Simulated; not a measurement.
`C[O][Al]([OH])[SH]` + `C[CH2][In]([NH2])[Cl]` → `C[O][Al]([OH])[Cl]` + `C[CH2][In]([NH2])[SH]`  (redistribution)

Calculated with an electronic-structure code (gas phase, PBE0-D4/def2-TZVP geometries, no zero-point term in ΔE). CBS: MP2 limit from def2 TZ/QZ plus the TZ coupled-cluster correction, frozen cores. DFT in def2-TZVPP. Elements past krypton have def2 core potentials. For In outer-core shells are correlated without core-valence functions, which leaves a few kJ/mol of doubt a bond. Each species was taken in one conformer, which may not be the lowest.

```csv
level,ΔE (kJ/mol)
PBE-D4,-13.8
PBE,-13.8
MP2/def2-QZVPP,-18.7
HF/CBS(def2),-13.7
```

**Question.** What does CCSD(T)/CBS give? (Best estimate.)

**Answer.** The program gave: -16.4 kJ/mol. The listed levels differ from it by 2.6, 2.6, -2.3, 2.7 kJ/mol.

Largest T1 diagnostic among the species: 0.013.

In def2-TZVPP, CCSD(T) changes the Hartree–Fock value by −4.0 kJ/mol (the triples alone add −0.2 kJ/mol) and MP2 changes it by −5.7 kJ/mol.

CCSD(T)/CBS has its own doubt, a few kJ/mol and more with outer-core shells, so smaller differences from it don't rank the levels.

Wall-clock times of runs on species here: PBE0-D4/def2-TZVP vibrational analysis (2 runs), 86 s to 2.3 min each. They ran on 4 threads of Arm Neoverse V1 or Intel Xeon at 2.6 GHz. Shared hosts; development build.
